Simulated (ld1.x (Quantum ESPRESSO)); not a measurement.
## arsenic (As) TM: all-electron and pseudo phase curves

arsenic (As), norm-conserving Troullier–Martins (Kleinman–Bylander form), made with ld1.x (Quantum ESPRESSO) 7.5 (PBEsol, scalar-relativistic). Core [Ar], reference 3d10 4s2 4p3. Waves: 4s (bound): rc 1.45 bohr; 3d (bound): rc 0.65 bohr; 4p (bound): rc 2.05 bohr. Local part: the p channel. Core correction: Bessel-smoothed model core, default radius (core density twice the valence density).

The phase is arctan(r·u′/u) with u = r·R(r), unwrapped; energies in Ry, scanned from -5 to 5 Ry. A pole is an energy at which the radial function vanishes at the test radius. The pseudo phase is shifted by a multiple of π to meet the all-electron one at the reference energy, and phase errors are pseudo minus all-electron; the curves can meet again beyond the range given. Levels narrower than the energy grid can be missing from the lists of poles.

```
channel  radius (bohr)  reference energy (Ry)  poles, all-electron  poles, pseudo  unbroken range about the reference energy with phases within 0.05 rad  phase error 1 Ry above the reference energy (rad)
      s           2.25                  -1.07                 0.43           0.45                                                              below 3.3                                             +0.002
      p           2.25                  -0.38                 1.81           1.75                                                              below 4.0                                             -0.003
      d           2.25                  -2.99          -2.96, 4.22          -2.96                                                             below -0.1                                             +0.006
```

Phases in the p channel:

| E (Ry) | all-electron | pseudo |
| --- | --- | --- |
| -5.00 | 1.349 | 1.348 |
| -4.48 | 1.333 | 1.332 |
| -3.96 | 1.312 | 1.311 |
| -3.44 | 1.286 | 1.285 |
| -2.92 | 1.249 | 1.248 |
| -2.40 | 1.196 | 1.195 |
| -1.88 | 1.109 | 1.107 |
| -1.36 | 0.941 | 0.939 |
| -0.84 | 0.521 | 0.519 |
| -0.32 | -0.462 | -0.462 |
| 0.20 | -1.126 | -1.127 |
| 0.72 | -1.372 | -1.375 |
| 1.24 | -1.491 | -1.496 |
| 1.76 | -1.565 | -1.572 |
| 2.28 | -1.619 | -1.630 |
| 2.80 | -1.667 | -1.683 |
| 3.32 | -1.713 | -1.738 |
| 3.84 | -1.766 | -1.807 |
| 4.36 | -1.833 | -1.911 |
| 4.88 | -1.932 | -2.107 |

Time and hardware: the run behind this took 2.8 s on one thread (processor not recorded).
